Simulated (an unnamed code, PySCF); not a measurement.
Spin gap between two states, R1 and P1; the higher of the two is an excited state, each structure at its B3LYP-D3(BJ)/def2-SVP stationary point, reached from a drawn start (curvature not checked).
R1, C12H12Cr (SMILES [CH]12[CH]3[CH]4[CH]5[CH]6[CH]1[Cr]234651789%10[CH]2[CH]1[CH]7[CH]8[CH]9[CH]2%10) (charge 0, multiplicity 1):
| atom | x (Å) | y (Å) | z (Å) |
|---|---|---|---|
| Cr | 0.0000 | 0.0000 | 0.0001 |
| C | 0.8932 | -1.9461 | 0.1901 |
| C | 1.4695 | -1.0704 | 1.1473 |
| C | 2.0130 | 0.1743 | 0.7342 |
| C | 1.9802 | 0.5432 | -0.6363 |
| C | 1.4040 | -0.3325 | -1.5935 |
| C | 0.8605 | -1.5772 | -1.1803 |
| C | -1.9803 | -0.5432 | 0.6361 |
| C | -2.0128 | -0.1742 | -0.7343 |
| C | -1.4693 | 1.0705 | -1.1473 |
| C | -0.8932 | 1.9461 | -0.1899 |
| C | -0.8606 | 1.5771 | 1.1805 |
| C | -1.4041 | 0.3324 | 1.5935 |
| H | 0.4317 | -2.8811 | 0.5144 |
| H | 1.4509 | -1.3325 | 2.2072 |
| H | 2.4120 | 0.8685 | 1.4765 |
| H | 2.3540 | 1.5210 | -0.9469 |
| H | 1.3352 | -0.0277 | -2.6398 |
| H | 0.3740 | -2.2287 | -1.9091 |
| H | -2.3541 | -1.5210 | 0.9467 |
| H | -2.4119 | -0.8684 | -1.4767 |
| H | -1.4507 | 1.3327 | -2.2071 |
| H | -0.4317 | 2.8811 | -0.5141 |
| H | -0.3742 | 2.2286 | 1.9093 |
| H | -1.3354 | 0.0275 | 2.6397 |
P1, C12H12Cr (SMILES [CH]12[CH]3[CH]4[CH]5[CH]6[CH]1[Cr]234651789%10[CH]2[CH]1[CH]7[CH]8[CH]9[CH]2%10) (charge 0, multiplicity 3, Z-matrix in Å and degrees):
```
Cr
C 1 2.1966
H 2 1.0902 1 127.65
C 2 1.4233 3 120.14 1 -94.40
H 4 1.0911 2 120.13 3 1.80
C 4 1.4078 5 120.40 2 -172.89
H 6 1.0908 4 120.35 5 -0.63
C 6 1.4361 7 119.47 4 -178.77
H 8 1.0903 6 119.53 7 -1.13
C 8 1.4234 9 120.13 6 174.87
H 10 1.0911 8 120.12 9 1.81
C 10 1.4075 11 120.41 8 -172.85
H 12 1.0909 10 120.36 11 -0.64
C 1 2.1966 2 104.02 3 20.50
H 14 1.0902 1 127.65 2 20.50
C 14 1.4233 15 120.14 1 -94.40
H 16 1.0911 14 120.13 15 1.80
C 16 1.4078 17 120.40 14 -172.89
H 18 1.0908 16 120.35 17 -0.63
C 18 1.4361 19 119.47 16 -178.77
H 20 1.0903 18 119.53 19 -1.13
C 20 1.4234 21 120.13 18 174.87
H 22 1.0911 20 120.12 21 1.81
C 22 1.4075 23 120.41 20 -172.85
H 24 1.0909 22 120.36 23 -0.64
```

| level | spin gap (kcal/mol) | cost |
|---|---|---|
| HF/def2-SVP | -46.38 | - |
| HF/def2-TZVPP | -49.17 | - |
| HF/def2-QZVPP | -49.27 | - |
| PBE/def2-TZVPP | 30.56 | ×1 |
| PBE-D3(BJ)/def2-TZVPP | 31.59 | ×1 |
| PBE-D4/def2-TZVPP | 31.58 | ×1 |
| r2SCAN/def2-TZVPP | 26.07 | ×1 |
| r2SCAN-D3(BJ)/def2-TZVPP | 26.31 | ×1 |
| r2SCAN-D4/def2-TZVPP | 26.26 | ×1 |
| B3LYP/def2-TZVPP | 22.07 | ×1 |
| B3LYP-D3(BJ)/def2-TZVPP | 23.88 | ×1 |
| B3LYP-D4/def2-TZVPP | 23.73 | ×1 |
| PBE0/def2-TZVPP | 23.79 | ×2 |
| PBE0-D3(BJ)/def2-TZVPP | 24.69 | ×2 |
| PBE0-D4/def2-TZVPP | 24.64 | ×2 |
| wB97X-V/def2-TZVPP | 28.54 | ×4 |
| wB97M-V/def2-TZVPP | 29.50 | ×5 |
| MP2/def2-SVP | 103.11 | ×0.7 |
| MP2/def2-TZVPP | 118.55 | ×2 |
| MP2/def2-QZVPP | 121.30 | ×8 |
| MP2/CBS(def2-TZVPP, def2-QZVPP) | 123.39 | ×10 |
| SCS-MP2/def2-SVP | 93.35 | - |
| SCS-MP2/def2-TZVPP | 112.22 | - |
| SCS-MP2/def2-QZVPP | 116.31 | - |

P less R. No zero-point or thermal terms; singlets are restricted closed shells; open shells are unrestricted; no spin–orbit coupling.

Correlated levels freeze the cores. CBS: X⁻³ extrapolation of the correlation energy, Hartree–Fock from the larger set.

Doubts at one or more of the structures used: a spin-contaminated determinant (HF/def2-SVP, HF/def2-TZVPP, HF/def2-QZVPP, r2SCAN/def2-TZVPP, r2SCAN-D3(BJ)/def2-TZVPP, r2SCAN-D4/def2-TZVPP, B3LYP/def2-TZVPP, B3LYP-D3(BJ)/def2-TZVPP, B3LYP-D4/def2-TZVPP, PBE0/def2-TZVPP, PBE0-D3(BJ)/def2-TZVPP, PBE0-D4/def2-TZVPP, wB97X-V/def2-TZVPP, wB97M-V/def2-TZVPP, MP2/def2-SVP, MP2/def2-TZVPP, MP2/def2-QZVPP, MP2/CBS(def2-TZVPP, def2-QZVPP), SCS-MP2/def2-SVP, SCS-MP2/def2-TZVPP, SCS-MP2/def2-QZVPP).

Programs: unnamed code (Gaussian basis) for Hartree–Fock, density functionals and correlated methods; PySCF for the D3/D4 terms. All values are computed, each at the level named.

Costs are rough ratios of core time to PBE/def2-TZVPP (about 6 min over the structures, on one shared machine); a dash marks a level with no comparable run of its own.

The unnamed code is a quantum-chemistry and plane-wave program.
